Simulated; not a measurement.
Basis sets compared for trans-V(NH3)2(ox)2 (C₄H₆N₂O₈V). The state is a doublet with charge 0. Geometry r2SCAN-D4/def2-SVP. The program on 2 threads of AMD EPYC 7R13 on a shared host and a share (18 GiB) of an NVIDIA H100 80GB HBM3; times are rough, and most runs start from earlier orbitals.

```tsv
atom	x (Å)	y (Å)	z (Å)
C1	0.436	-2.635	0.836
C2	0.112	-1.805	2.138
C3	-0.432	2.635	-0.841
C4	-0.116	1.798	-2.141
N5	-2.081	-0.425	-0.247
N6	2.081	0.430	0.253
O7	0.398	-1.826	-0.218
O8	0.673	-3.810	0.844
O9	0.082	-2.283	3.236
O10	-0.115	-0.539	1.802
O11	-0.386	1.831	0.217
O12	-0.670	3.809	-0.852
O13	-0.088	2.273	-3.241
O14	0.104	0.532	-1.802
V15	0.000	0.001	0.003
H16	-2.568	0.291	-0.790
H17	-2.547	-0.491	0.662
H18	-2.207	-1.317	-0.734
H19	2.541	0.514	-0.658
H20	2.574	-0.296	0.777
H21	2.208	1.313	0.754
```

Single mean-field runs in def2-TZVP are fitted with def2-universal-jkfit.

Binding counts from free atoms (C triplet, N quartet, O triplet, V quartet, H doublet) in the same basis, without a counterpoise term.

```
           level  functions  energy (Eh)  HOMO (eV)  LUMO (eV)  binding per atom (eV)  wall time
 PBE-D4/def2-SVP        257   -1809.7342      -5.32      -4.98                      –       18 s
PBE0-D4/def2-SVP        257   -1809.6844      -7.62      -4.54                   4.83       16 s
```

(1) Estimate the rows for PBE-D4/def2-TZVP (with forces), PBE0-D4/def2-TZVP.

Results:

(1) 
```tsv
level	functions	energy (Eh)	HOMO (eV)	LUMO (eV)	binding per atom (eV)	wall time
PBE-D4/def2-TZVP (with forces)	515	-1810.8630	-5.52	-5.16	–	23 s
PBE0-D4/def2-TZVP	515	-1810.8122	-7.79	-4.53	–	26 s
```
